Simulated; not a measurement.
CH₈OSSi₂ (`CO[SiH]([SiH3])S`). Total charge 0; spin multiplicity 1.

```xyz
13

C     1.494   -1.381    1.181
O     0.996   -0.243    0.509
Si   -0.316   -0.274   -0.476
Si   -0.593    1.906   -1.260
S    -2.096   -0.957    0.502
H     1.776   -2.168    0.473
H     0.750   -1.784    1.876
H     2.379   -1.082    1.744
H    -0.146   -1.297   -1.546
H    -1.650    1.917   -2.306
H    -1.028    2.771   -0.130
H     0.667    2.450   -1.832
H    -2.235    0.140    1.266
```

**Question.** List the harmonic frequencies (cm⁻¹, unscaled) at PBE0-D4/def2-TZVP. (Best estimate.)

**Answer.** Computed: 84, 89, 94, 110, 119, 223, 245, 295, 408, 498, 505, 538, 669, 777, 792, 864, 883, 934, 936, 1138, 1180, 1207, 1476, 1494, 1497, 2193, 2215, 2228, 2232, 2705, 3022, 3089, 3130.

**Question.** Is this a minimum?

**Answer.** Yes, all 33 modes are real.

**Question.** Give the ideal-gas thermochemistry at 298.15 K and 1 bar (rigid rotor, harmonic oscillator; point group C1, symmetry number 1).

**Answer.** Zero-point energy 226.5 kJ/mol; H(298) − E = 253.9 kJ/mol; entropy 401.2 J/(mol·K), of which translation 169.0, rotation 119.6, vibration 112.6; G(298) − E = 134.3 kJ/mol. Modes under 100 cm⁻¹ are hindered rotations or soft bends, so the harmonic entropy is rough.

**Question.** And at 400, 500, 600, 800 and 1000 K?

**Answer.** 
```
T (K)  H − E (kJ/mol)  S (J/mol/K)  G − E (kJ/mol)
  400           269.3        445.5            91.1
  500           286.7        484.2            44.6
  600           305.8        519.0            -5.6
  800           348.4        580.1          -115.7
 1000           395.4        632.5          -237.1
```

Wall-clock times of runs on this molecule (13 atoms): PBE0-D4/def2-TZVP relaxation, 4.1 min; PBE0-D4/def2-TZVP vibrational analysis, 10 min. They ran on 4 threads (processor not recorded). The program was a development build.
